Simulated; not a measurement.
Harmonic frequencies (cm⁻¹) at PBE0-D4/def2-TZVP from the program: 58, 87, 145, 150, 155, 216, 239, 462, 542, 556, 556, 614, 617, 683, 1020, 1200, 1205, 1406, 1414, 1414, 1422, 3022, 3024, 3104, 3107, 3121, 3121.

(1) Which molecule is it?
A. `[CH3][Ta]([CH3])(=[O])[F]`
B. `[NH]=[Ta]([NH2])([NH2])[F]`
C. `[CH3][Ta]([OH])([OH])=[S]`
D. `[NH2][Ta](=[O])([OH])[OH]`

Results:

(1) A.

Wall-clock times of runs on species here: PBE0-D4/def2-TZVP vibrational analysis (4 runs), 1.8 to 2.9 min each. They ran on 4 threads of Arm Neoverse V2 (where recorded). Some shared hosts; development build.
